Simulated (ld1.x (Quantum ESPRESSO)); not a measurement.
# Pseudopotential generation for titanium (Ti): PAW, BLYP, scalar-relativistic.

Input for ld1.x (Quantum ESPRESSO) 7.5:

```
&input
   title='Ti', zed=22., rel=1, dft='BLYP', iswitch=3,
   config='[Ar] 3d2 4s1 4p0',
   nld=3, rlderiv=2.95, eminld=-7.0, emaxld=5.0, deld=0.02
 /
 &inputp
   pseudotype=3, lpaw=.true., tm=.true., lloc=-1, rcloc=1.75,
   nlcc=.true., new_core_ps=.true., rcore=0.85,
   which_augfun='BESSEL', rmatch_augfun=1.25,
   file_pseudopw='Ti.UPF', file_wfcaegen='ae.wfc', file_wfcncgen='nc.wfc', file_beta='beta', file_chi='chi', file_wfcusgen='us.wfc'
 /
6
3S  1  0   2.00   0.00  1.65  1.80  0.0
4S  2  0   1.00   0.00  1.65  1.80  0.0
3P  2  1   6.00   0.00  1.45  1.75  0.0
4P  3  1   0.00   0.00  1.45  1.75  0.0
3D  3  2   2.00   0.00  2.50  2.70  0.0
3D  3  2   0.00   2.70  2.50  2.70  0.0
 &test
   configts(1)='3s2 3p6 3d2 4s1 4p0'
 /
```

Command:

```bash
ld1.x < Ti.in > Ti.out
```

Resulting log (shortened: banner, matrices, multipoles, cross overlaps and the repeated all-electron block are left out):

```
Program LD1 v.7.5
     --------------------------- All-electron run ----------------------------

     Ti
     scalar relativistic calculation

     atomic number is 22.00
     dft =BLYP   lsd =0 sic =0 latt =0  beta=0.20 tr2=1.0E-14
     Exchange-correlation= BLYP
                           (   1   3   1   3   0   0   0)
     mesh =1177 r(mesh) = 100.37945 a.u. xmin = -7.00 dx = 0.01250
     1 Ry =  13.60569312 eV, c = 137.03599908

     n l     nl                  e(Ry)          e(Ha)          e(eV)
     1 0     1S 1( 2.00)      -358.5452      -179.2726     -4878.2555
     2 0     2S 1( 2.00)       -39.9965       -19.9982      -544.1799
     2 1     2P 1( 6.00)       -33.2010       -16.6005      -451.7223
     3 0     3S 1( 2.00)        -5.1216        -2.5608       -69.6827
     3 1     3P 1( 6.00)        -3.3796        -1.6898       -45.9823
     3 2     3D 1( 2.00)        -0.8311        -0.4155       -11.3073
     4 0     4S 1( 1.00)        -0.7633        -0.3816       -10.3846
     4 1     4P 1( 0.00)        -0.4858        -0.2429        -6.6099

     final scf error:  7.1E-15 reached in  33 iterations

     Etot =   -1707.132993 Ry,    -853.566497 Ha,  -23226.727628 eV

     Ekin =    1721.618161 Ry,     860.809081 Ha,   23423.808379 eV
     Encl =   -4047.033970 Ry,   -2023.516985 Ha,  -55062.702250 eV
     Eh   =     702.350715 Ry,     351.175357 Ha,    9555.968293 eV
     Exc  =     -84.067900 Ry,     -42.033950 Ha,   -1143.802049 eV

     normalization and overlap integrals

     s(1S/1S) =  1.000000  <r> =   0.0696  <r2> =    0.0065  r(max) =   0.0455
     s(2S/2S) =  1.000000  <r> =   0.3250  <r2> =    0.1250  r(max) =   0.2682
     s(2P/2P) =  1.000000  <r> =   0.2899  <r2> =    0.1037  r(max) =   0.2196
     s(3S/3S) =  1.000000  <r> =   1.0072  <r2> =    1.1711  r(max) =   0.8685
     s(3P/3P) =  1.000000  <r> =   1.0860  <r2> =    1.3910  r(max) =   0.9016
     s(3D/3D) =  1.000000  <r> =   1.5251  <r2> =    3.0568  r(max) =   0.9719
     s(4S/4S) =  1.000000  <r> =   3.1778  <r2> =   11.4978  r(max) =   2.7427
     s(4P/4P) =  1.000000  <r> =   3.9401  <r2> =   17.7688  r(max) =   3.3500

     ------------------------ End of All-electron run ------------------------

     --------------------- Generating PAW atomic setup --------------------

      Generating local potential from pseudized AE potential:
      Matching radius rcloc =   1.7500

      Local pseudo, rcloc= 1.749 Estimated cut-off energy=     7.78 Ry

      Computing core charge for nlcc:

       r > 0.86 : true rho core
      Core charge pseudized with two Bessel functions
      Integrated core pseudo-charge :   1.13
      Wfc-us  3S rcutus= 1.793  Estimated cut-off energy=    17.12 Ry
      Wfc-us  4S rcutus= 1.793  Estimated cut-off energy=    35.42 Ry
      Wfc-us  3P rcutus= 1.749  Estimated cut-off energy=    27.44 Ry
      Wfc-us  4P rcutus= 1.749  Estimated cut-off energy=    51.35 Ry
      Wfc-us  3D rcutus= 2.675  Estimated cut-off energy=    16.47 Ry
      Wfc-us  3D rcutus= 2.675  Estimated cut-off energy=    18.77 Ry

     Required augmentation: BESSEL   radius:    1.250000
     Suggested rho cutoff for augmentation:  62.18 Ry

     Estimated PAW energy = -183.208545 Ryd

     ------------------- End of pseudopotential generation -------------------

     Computing logarithmic derivative in   2.93799
     Computing logarithmic derivative in   2.93799
     Computing the partial wave expansion
     R is outside the sphere for l=    0 j= 0.00
     R is outside the sphere for l=    0 j= 0.00
     R is outside the sphere for l=    1 j= 0.00
     R is outside the sphere for l=    1 j= 0.00
     R is outside the sphere for l=    2 j= 0.00
     R is outside the sphere for l=    2 j= 0.00

     ---------------------- Testing the pseudopotential ----------------------

     Ti
     scalar relativistic calculation

     atomic number is 22.00   valence charge is 12.00
     dft = SLA  LYP  B88  BLYP   lsd =0 sic =0 latt =0  beta=0.20 tr2=1.0E-14
     mesh =1177 r(mesh) = 100.37945 xmin = -7.00 dx = 0.01250

     n l     nl             e AE (Ry)        e PS (Ry)    De AE-PS (Ry)
     1 0     3S   1( 2.00)       -5.12159       -5.12156       -0.00002
     2 1     3P   1( 6.00)       -3.37963       -3.37961       -0.00002
     3 2     3D   1( 2.00)       -0.83107       -0.83106       -0.00001
     2 0     4S   1( 1.00)       -0.76326       -0.76325       -0.00000
     3 1     4P   1( 0.00)       -0.48582       -0.48581       -0.00001

     eps = 9.9E-15  iter = 16

     Etot =   -1707.132993 Ry,    -853.566497 Ha,  -23226.727628 eV
     Etotps =  -183.208532 Ry,     -91.604266 Ha,   -2492.679066 eV

     Ekin =     136.890647 Ry,      68.445324 Ha,    1862.492140 eV
     Encl =    -322.926696 Ry,    -161.463348 Ha,   -4393.641522 eV
     Ehrt =      86.895477 Ry,      43.447739 Ha,    1182.273196 eV
     Ecxc =     -84.067961 Ry,     -42.033981 Ha,   -1143.802880 eV
     (Ecc =      -1.902128 Ry,      -0.951064 Ha,     -25.879764 eV)

     ---------------------- End of pseudopotential test ----------------------
```

The ghost test of this file was not conclusive. Its overlap operator is not positive definite in a basis up to 400 Ry (lowest eigenvalue s -0.04), so the file is unfit for use: the generalised eigenproblem breaks down once the basis is large enough, and its test numbers describe a broken file.

Generation and configuration tests took about 3.7 s on one core of a shared server CPU.
